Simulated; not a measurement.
Results of a calculation; reference values are marked as such.
All-electron atom: the americium ion Am2+ in [Rn] 5f(up 6, down 1) (spins set by hand, not the high-spin state).

Level of theory: scalar-relativistic Kohn-Sham, LDA (Slater exchange, Perdew-Wang correlation), spin-polarised, spherical densities, finite nucleus; Fermi nuclear charge, rms radius 5.9048 fm (a radial shooting solver on a logarithmic mesh with Libxc functionals).

Energy parts (eV):
part                       energy
total                  -825884.15
kinetic                 983032.79
electron-nucleus      -2100763.29
Hartree                 305052.14
exchange-correlation    -13205.79

Orbitals (lengths in bohr, moments of r in powers of bohr):
orbital  occ.  eigenvalue (eV)       <r^4>
1s down     1        -125321.7   1.653e-07
1s up       1        -125321.7   1.653e-07
2s up       1        -23737.55  0.00002227
2s down     1        -23737.53  0.00002227
2p up       3        -19518.51  0.00002090
2p down     3        -19518.49  0.00002090
3s up       1        -6064.698   0.0007840
3s down     1        -6064.190   0.0007839
3p up       3        -4902.073   0.0009562
3p down     3        -4901.546   0.0009561
3d up       5        -3937.668   0.0007409
3d down     5        -3937.242   0.0007408
4s up       1        -1582.294     0.01559
4s down     1        -1581.915     0.01559
4p up       3        -1202.715     0.02197
4p down     3        -1202.365     0.02196
4d up       5        -836.5795     0.02732
4d down     5        -836.1949     0.02728
4f up       7        -454.5818     0.02982
4f down     7        -454.0430     0.02973
5s up       1        -366.6099      0.2693
5s down     1        -364.9083      0.2675
5p up       3        -247.0562      0.4492
5p down     3        -244.9130      0.4458
5d up       5        -125.7277      0.9048
5d down     5        -123.1809      0.9001
6s up       1         -65.6533       6.553
6s down     1         -63.1682       6.777
6p up       3         -37.4883       16.62
6p down     3         -35.6020       17.78
5f up       6         -17.2669       9.959
5f down     1         -14.7894       12.65

The highest occupied level is 5f down at -14.789 eV. The electron density at the nucleus is 8.713e+06 e/bohr^3 (large components only). The spin density at the nucleus is -15.70 e/bohr^3 (1s 0.02, 2s -2.50, 3s -11.15, 4s 8.25, 5s -47.33, 6s 37.00). Summed over all electrons, <r^2> = 56.10 bohr^2, which gives a Langevin (diamagnetic) susceptibility term of -44.4 x 10^-6 cm^3/mol.

Timing: the run behind this took 0.44 s on one thread (processor not recorded).
